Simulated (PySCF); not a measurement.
# Dipole response of Fr⁸²⁺ (francium, charge +82)

[He] 2s2 2p1, 2P determinant. All numbers are calculated (PySCF 2.14, scalar relativity by spin-free X2C-1e, in an even-tempered Gaussian basis (18 s from 66 bohr⁻², ratio 2.2; 13 p from 86 bohr⁻², ratio 2.2; 5 d from 320 bohr⁻², ratio 2.4; 5 f from 480 bohr⁻², ratio 2.4; 4 g from 710 bohr⁻², ratio 2.4)). Coupled (time-dependent) response in atomic units; α is the mean over directions.

```csv
method,mean α (bohr³),"α xx, yy, zz",C₆ (like pair),S(−4)
UHF,3.740e-05,"4.332e-05, 2.557e-05, 4.332e-05",1.273e-07,3.480e-09
PBE0,3.724e-05,"4.314e-05, 2.544e-05, 4.314e-05",1.265e-07,3.454e-09
```

S(−4) is the Cauchy moment in α(ω) = α(0) + S(−4) ω² + …

Spin-orbit coupling is absent.

α(iu) at UHF:

```csv
u (hartree),α(iu) (bohr³)
0,3.740e-05
10.0,3.706e-05
20.0,3.607e-05
40.0,3.263e-05
60.0,2.830e-05
80.0,2.406e-05
100,2.038e-05
150,1.397e-05
200,1.036e-05
300,6.823e-06
500,4.121e-06
```

For an ion, C₆ is the dispersion term alone; charge-induced terms of lower order in 1/R come first.

The components differ because the open shell of this determinant is not spherical; for a pure term their mean is the scalar polarisability.

Spin-orbit coupling, absent here, splits the open shell strongly.
